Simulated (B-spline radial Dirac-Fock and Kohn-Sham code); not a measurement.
## The Lβ1 (L2-M4) line from Tm to Rn

These are calculated numbers from a B-spline atomic structure program; the model is multi-electron Dirac-Fock with separately optimised hole states, Breit and Lamb-shift corrections added in first order. Free neutral atoms. Correlation energy is missing from these numbers.

The screening constant σ is defined by E = 0.1389·Ry·(Z − σ)², the hydrogen-like form of Moseley's law.

| Z | element | computed (eV) | tabulated (eV) | √E | σ |
| --- | --- | --- | --- | --- | --- |
| 69 | Tm | 8104.0 | 8102.3 | 90.02 | 3.51 |
| 70 | Yb | 8403.3 | 8401.9 | 91.67 | 3.31 |
| 71 | Lu | 8709.0 | 8709.2 | 93.32 | 3.11 |
| 72 | Hf | 9022.2 | 9023.0 | 94.99 | 2.90 |
| 73 | Ta | 9343.1 | 9342.9 | 96.66 | 2.68 |
| 74 | W | 9671.9 | 9672.4 | 98.35 | 2.46 |
| 75 | Re | 10008.8 | 10009.8 | 100.04 | 2.22 |
| 76 | Os | 10354.0 | 10354.2 | 101.75 | 1.98 |
| 78 | Pt | 11070.2 | 11071.1 | 105.21 | 1.46 |
| 79 | Au | 11441.6 | 11442.5 | 106.97 | 1.19 |
| 80 | Hg | 11822.3 | 11823.8 | 108.73 | 0.90 |
| 81 | Tl | ? | ? | ? | ? |
| 82 | Pb | 12612.4 | 12614.4 | 112.31 | 0.30 |
| 83 | Bi | 13022.4 | 13023.5 | 114.12 | -0.01 |
| 84 | Po | 13442.7 | 13443.0 | 115.94 | -0.34 |
| 85 | At | 13873.6 | 13875.0 | 117.79 | -0.68 |
| 86 | Rn | 14315.5 | 14316.0 | 119.65 | -1.04 |

Problem. Estimate the missing row, Tl.

Solution. Computed 12212.5 eV, tabulated 12212.8 eV, √E = 110.51, σ = 0.61.

Tabulated energies: xraylib 4.2 line table, elements in their standard states.
